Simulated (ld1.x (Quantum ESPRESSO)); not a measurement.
# Building the TM potential for mendelevium (PBE, scalar-relativistic).

* Element: Md
* Generator: ld1.x (Quantum ESPRESSO) 7.5
* Type: norm-conserving Troullier–Martins (Kleinman–Bylander form)
* Functional: PBE
* Relativity: scalar-relativistic
* Frozen core: [Xe] 4f14 5d10
* Valence charge: 23
* Reference configuration: 5f13 6s2 6p6 6d0 7s2 7p0
* Partial waves: 6p (bound): rc 2.34 bohr; 6d (bound, empty): rc 3.94 bohr; 5f (bound): rc 1.44 bohr; 6s (bound): rc 1.28 bohr
* Local potential: the s channel
* Core correction: none

Occupied shells without a wave of their own: 7s. They enter only through the test configuration that unscreens the potential.

(1) Estimate the cutoffs (Ry, on a coarse ladder) from which the occupation-weighted sum of valence levels, in a spherical-Bessel basis at the reference potential, stays within 10 and 1 mRy of its value at 400 Ry.

(2) Does the potential have ghost states?

(3) Tests: 5f13 6s2 6p6 6d0 7s1 7p0; 5f13 6s2 6p6 6d0 7s0 7p0; 5f12 6s2 6p6 6d0 7s0 7p0; 5f13 6s2 6p6 6d0.5 7s1.5 7p0; 5f13 6s2 6p5 6d0 7s2 7p0; 5f13 6s2 6p6 6d0 7s1 7p1; 5f12 6s2 6p6 6d1 7s1 7p0. Which has the largest error in its energy relative to the reference configuration, and how large is it?

## Answers

(1) 160 Ry and 260 Ry.

(2) No extra level below or beside the all-electron valence levels (p, d, f, s tested).

(3) 5f12 6s2 6p6 6d0 7s0 7p0, with -218 meV (all-electron minus pseudo) on +47.55 eV.

Timing: the calculation behind this needed 3.8 s on one thread (processor not recorded).
